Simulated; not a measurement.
Reactions of C$_{2}$H$_{6}$B$_{2}$, SMILES `BC(B)=C`.

Calculated with an electronic-structure code (gas phase, PBE0-D4/def2-TZVP geometries, no zero-point term in ΔE). CCSD(T)/CBS is the MP2 limit (def2-TZVPP, def2-QZVPP) plus CCSD(T) − MP2 in def2-TZVPP, frozen cores. This one scheme is used for every species, atoms too. Functionals use def2-TZVPP. B3LYP here is the variant with VWN-RPA as its local correlation; programs differ in this. No spin–orbit coupling; open shells (•) take unrestricted orbitals. Spin–orbit coupling would lower the free atoms: a little for B, C. Scalar relativity is left out up to krypton. One conformer a species, not always the lowest.

| reaction | MP2/CBS(def2) (kcal/mol) | PBE-D4 (kcal/mol) | B3LYP-D4 (kcal/mol) | CCSD(T)/CBS(def2) (kcal/mol) |
| --- | --- | --- | --- | --- |
| `BC(B)=C` + `NCF` → `BC(=C)NCF` + BH₃ | 13.4 | 11.2 | 12.0 | 13.5 |
| `BC(B)=C` → 2 B• + 2 C• + 6 H• | 920.4 | 928.2 | 919.0 | 907.6 |
| `BC(B)=C` + `C[NH][ZnH]` → `B[N](C)[ZnH]` + `BC=C` | -35.3 | -36.7 | -36.0 | -35.8 |
| `BC(B)=C` + `[OH][AlH][CH2]S` → `B[O][AlH][CH2]S` + `BC=C` | -29.2 | -29.9 | -31.7 | -29.8 |
| `BC(B)=C` + H₂O → `BC(=C)O` + BH₃ | 21.0 | 15.2 | 16.2 | 19.3 |

Largest T1 diagnostic: 0.016, for `B[N](C)[ZnH]`.

Wall-clock times of runs on species here (3 to 13 atoms): PBE0-D4/def2-TZVPP single point (11 runs), 0.2 to 15 s each; PBE0-D4/def2-TZVP vibrational analysis (9 runs), 0.8 s to 6.5 min each. They ran on 2 to 4 threads of various AMD EPYC, Arm Neoverse and Intel Xeon processors (where recorded). Some hosts were shared with other jobs. The program was a development build.
